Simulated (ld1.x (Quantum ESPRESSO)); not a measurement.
Before and after: TM semilocal potential for plutonium

plutonium (Pu), norm-conserving Troullier–Martins (semilocal form), made with ld1.x (Quantum ESPRESSO) 7.5 (PBEsol, scalar-relativistic). Core [Xe] 4f14 5d10, reference 5f5 6s2 6p6 6d0 7s0 7p0 (charge +3). Waves: 6s (bound): rc 2.15 bohr; 6p (bound): rc 1.60 bohr; 6d (bound, empty): rc 3.85 bohr; 5f (bound): rc 1.60 bohr. Local part: the f channel. Core correction: Bessel-smoothed model core inside 1.40 bohr.

All-electron outer shells of the reference configuration (PBEsol, scalar-relativistic, ld1.x):

```
shell  level (eV)  outermost node (bohr)  outermost maximum (bohr)
   5p     -250.67                   0.39                      0.67
   5d     -133.51                   0.41                      0.76
   6s      -75.46                   0.75                      1.29
   6p      -47.77                   0.85                      1.54
   5f      -28.37                   0.42                      0.98
   6d      -22.72                   1.02                      2.10
   7s      -22.44                   1.64                      2.95
   7p      -16.14                   2.01                      3.69
```

Change: all radii but the core radius scaled by about 0.86 (s 1.84, p 1.38, d 3.32, f 1.38 bohr).

Cutoffs: the cutoffs (Ry, on a coarse ladder) from which the occupation-weighted sum of valence levels, in a spherical-Bessel basis at the reference potential, stays within 10 and 1 mRy of its value at 400 Ry; they do not see the model core or the augmentation charge, which bear on the density cutoff. Errors are all-electron minus pseudo energies relative to the spin-unpolarised reference configuration.

**Question.** Predict the effect on cutoff, ghosts and configuration errors.

**Answer.** The potential gets harder (100 Ry and 120 Ry → 120 Ry and 200 Ry); of the 6 tests that both files solve, the error grows in 0 and shrinks in 5 by more than 15 % and 0.3 meV (median size 1214.4 → 338.9 meV); neither file shows a bound ghost at the reference potential, the only one tested. A smaller radius makes the pseudo-wave follow the all-electron one further in, where it bends more sharply, so more plane waves are needed. Less of the atom is replaced, so other configurations are described better. A semilocal file is local in each channel, so a ghost entry of none says nothing of the separable form that plane-wave codes build from it.

```tsv
quantity	base	changed
cutoff, loose	100 Ry	120 Ry
cutoff, tight	120 Ry	200 Ry
loose cutoff by channel (10 mRy a level)	s 18 Ry, p 25 Ry, f 90 Ry	s 40 Ry, p 55 Ry, f 110 Ry
bound ghosts	none	none
tests counted (converged, no solver errors)	6 of 7	6 of 7
error for 5f6 6s2 6p6 6d0 7s2 7p0, meV [ΔE -39.69 eV]	+1513	+427
error for 5f6 6s2 6p6 6d0 7s1 7p0, meV [ΔE -33.34 eV]	+995	+270
error for 5f6 6s2 6p6 6d0 7s0 7p0, meV [ΔE -21.69 eV]	-56	-53
error for 5f6 6s2 6p6 6d0.5 7s1.5 7p0, meV [ΔE -38.41 eV]	+1123	+314
error for 5f5 6s2 6p6 6d0 7s2 7p0, meV [ΔE -32.50 eV]	+2869	+899
error for 5f6 6s2 6p6 6d0 7s1.5 7p0, meV [ΔE -37.15 eV]	+1305	+364
```

Base: Tests not counted: 5f6 6s2 6p6 6d0 7s0 7p2 (solver errors, printed error -7.3 eV). Changed file: Tests not counted: 5f6 6s2 6p6 6d0 7s0 7p2 (solver errors, printed error -7.3 eV).

Two timed runs behind this needed 2.6 s of wall time each, on one thread (processor not recorded).
